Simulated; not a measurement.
Mo III, configuration [Kr] 4d3 5p1 (not the ground configuration).

All-electron calculation, non-relativistic Kohn-Sham, r2SCAN, spin-polarised, spherical densities, point nucleus; open shells are filled with parallel spins first (spin-orbit coupling, left out, can overturn this in heavy ions); meta-GGA in the generalised Kohn-Sham scheme; relativity is left out, which matters for an element this heavy. Program: a radial shooting solver on a logarithmic mesh with Libxc functionals.

Energy parts (eV):
| part | energy |
|---|---|
| total | -108200.950 |
| kinetic | 108151.820 |
| electron-nucleus | -256698.766 |
| Hartree | 43638.308 |
| exchange-correlation | -3292.311 |

Orbitals (lengths in bohr, moments of r in powers of bohr; r(90%) holds 90 % of the orbital's charge):
orbital  occ.  eigenvalue (eV)  r(90%)      <r^4>
1s up       1        -19391.08  0.0646  7.903e-06
1s down     1        -19391.07  0.0646  7.902e-06
2s up       1        -2725.807   0.244   0.001498
2s down     1        -2725.201   0.244   0.001498
2p up       3        -2509.794   0.221   0.001008
2p down     3        -2509.352   0.221   0.001007
3s up       1        -487.5589   0.648    0.07555
3s down     1        -487.3822   0.648    0.07547
3p up       3        -403.9380   0.656    0.07883
3p down     3        -403.6782   0.656    0.07868
3d up       5        -251.6327   0.661    0.08247
3d down     5        -251.1340   0.661    0.08206
4s up       1         -87.4711    1.64      3.119
4s down     1         -84.6123    1.63      3.061
4p up       3         -63.3951    1.81      4.623
4p down     3         -60.2953    1.80      4.479
4d up       3         -26.4486    2.52      17.30
4d down     0         -22.6135    2.47      16.48
5p up       1         -14.7691    4.85      235.5

The highest occupied level is 5p up at -14.769 eV. The configuration is held as typed, so some empty levels lie below it. The electron density at the nucleus is 5.166e+04 e/bohr^3. Spin moment in Bohr magnetons: 4. Virial ratio -V/T = 2.00045. Summed over all electrons, <r^2> = 39.18 bohr^2, which gives a Langevin (diamagnetic) susceptibility term of -31 x 10^-6 cm^3/mol. The spin density at the nucleus is -1.557 e/bohr^3 (1s -0.032, 2s -0.569, 3s 0.480, 4s -1.436).

The calculation behind this needed 0.14 s on one thread (processor not recorded).
